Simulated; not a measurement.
Consider the substitution at a C–C bond: `OC(O)C[SiH3]` + NH₃ → `NC(O)O` + `C[SiH3]`.

Isolated molecules relaxed with PBE0-D4/def2-TZVP; ΔE leaves out vibrations. CCSD(T)/CBS adds triple-zeta CCSD(T) − MP2 to the extrapolated MP2 energy (def2 sets, frozen cores). This one scheme is used for every species. DFT in def2-TZVPP. B3LYP here is the variant with VWN-RPA as its local correlation; programs differ in this. HSE06 is defined as in plane-wave codes. Each species was taken in one conformer, which may not be the lowest.

`OC(O)C[SiH3]`:

```xyz
13

O     1.458    0.045    1.243
C     1.152   -0.294   -0.079
O     0.642   -1.600   -0.169
C     0.117    0.622   -0.704
Si   -1.615    0.396    0.009
H     0.632    0.071    1.741
H     2.111   -0.219   -0.605
H     1.276   -2.191    0.250
H     0.438    1.658   -0.568
H     0.068    0.435   -1.780
H    -2.427    1.605   -0.295
H    -1.546    0.269    1.495
H    -2.306   -0.796   -0.537
```

NH₃:

```xyz
4

N    -0.126    0.244   -0.065
H    -0.625   -0.256    0.661
H    -0.069   -0.375   -0.865
H     0.819    0.387    0.268
```

`NC(O)O`:

Cartesian coordinates in Å:
```
N 0.189 -0.912 0.713
C -0.104 0.056 -0.299
O 1.069 0.805 -0.437
O -1.194 0.829 0.085
H 1.099 -1.325 0.558
H -0.512 -1.641 0.725
H -0.399 -0.365 -1.273
H 0.891 1.495 -1.082
H -1.039 1.059 1.010
```

`C[SiH3]`:

Cartesian coordinates in Å:
```
C 0.772 -0.615 -0.021
Si -0.691 0.551 0.019
H 1.081 -0.885 0.991
H 1.623 -0.152 -0.524
H 0.520 -1.534 -0.556
H -1.849 -0.082 0.707
H -1.112 0.915 -1.361
H -0.345 1.803 0.745
```

| level | ΔE (kcal/mol) | difference from CCSD(T)/CBS |
| --- | --- | --- |
| PBE-D4 | -0.4 | -1.0 |
| revPBE-D4 | -0.1 | -0.7 |
| r2SCAN-D4 | -0.9 | -1.5 |
| B97M-V | -0.9 | -1.5 |
| r2SCAN0-D4 | -1.1 | -1.7 |
| PBE | -1.6 | -2.2 |
| B3LYP | -2.5 | -3.1 |
| r2SCANh | -1.4 | -2.0 |
| r2SCAN0 | -1.5 | -2.1 |
| HSE06 | -1.8 | -2.4 |
| CAM-B3LYP | -2.3 | -2.9 |
| CCSD/def2-SVP | -2.0 | -2.6 |
| CCSD(T)/def2-SVP | -1.6 | -2.2 |
| HF/def2-TZVPP | -3.9 | -4.5 |
| SCS-MP2/def2-TZVPP | -0.3 | -0.9 |
| SCS-MP2/def2-QZVPP | 0.0 | -0.6 |
| CCSD(T)/CBS | 0.6 | 0 |

What do rigid-rotor, harmonic-oscillator terms from PBE0-D4/def2-TZVP frequencies (298.15 K, 1 bar) make of the CCSD(T)/CBS value? (Estimate.)

Computed: ΔZPE = +0.4 kcal/mol, ΔH = +0.4 kcal/mol, ΔS = 12 J/(mol·K), ΔG = -0.5 kcal/mol.

Largest T1 diagnostic among the species: 0.011.

Leaving LDA and LC-ωPBE aside and taking each functional with its dispersion term where it has one, the values, not all of them listed here, spread over 1.4 kcal/mol, from B2PLYP to revPBE-D4. At CCSD(T), def2-SVP lies −2.2 kcal/mol from the extrapolated value and def2-TZVPP −0.6 kcal/mol.

CCSD(T)/CBS has its own doubt, a few kJ/mol and more with outer-core shells, so smaller differences from it don't rank the levels.

Wall-clock times of runs on species here (4 to 13 atoms): revPBE-D4/def2-TZVPP single point (4 runs), 0.56 to 2.7 s each; PBE0-D4/def2-TZVPP single point (4 runs), 0.46 to 5.5 s each; r2SCAN0-D4/def2-TZVPP single point (4 runs), 0.86 to 6.5 s each; B97M-V/def2-TZVPP single point (4 runs), 1.2 to 12 s each; MP2/def2-QZVPP single point (2 runs), 16 to 49 s each; PBE0-D4/def2-TZVP vibrational analysis (4 runs), 7.5 s to 3.5 min each. They ran on 2 to 4 threads of various AMD EPYC and Arm Neoverse processors (where recorded). Some hosts were shared with other jobs. The program was a development build.
